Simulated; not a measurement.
Coulomb parameter of the 5f shell of the mendelevium ion Md+ in the model configuration [Rn] 5f12 6d1 7s1, as a second difference U = [E(n + 1) + E(n - 1) - 2 E(n)] / (1)^2 with all orbitals relaxed. "Bare": the charge of the atom changes with n. "Screened": the 6d shell takes up the change at fixed total charge, which measures U(5f,5f) + U(6d,6d) - 2 U(5f,6d). Method: Dirac Kohn-Sham, BLYP, spin-unpolarised, spherical densities, point nucleus; open shells are shared between the two j in proportion to 2j + 1; computed with a radial shooting solver on a logarithmic mesh with Libxc functionals.

| case | configuration | E - E(n) (eV) |
|---|---|---|
| start | [Rn] 5f12 6d1 7s1 | 0.000 |
| bare +1 | [Rn] 5f13 6d1 7s1 | -10.550 |
| bare -1 | [Rn] 5f11 6d1 7s1 | 23.672 |
| screened +1 | [Rn] 5f13 7s1 | -7.413 |
| screened -1 | [Rn] 5f11 6d2 7s1 | 10.872 |

U(bare) = 13.122 eV, U(screened by 6d) = 3.459 eV, against the Slater integral F0(5f,5f) = 23.322 eV with frozen orbitals.

Time and hardware: 5 timed runs behind this needed 0.22 to 0.28 s of wall time each (median 0.23 s), on one thread of Arm Neoverse V2. The hosts were shared with other jobs.
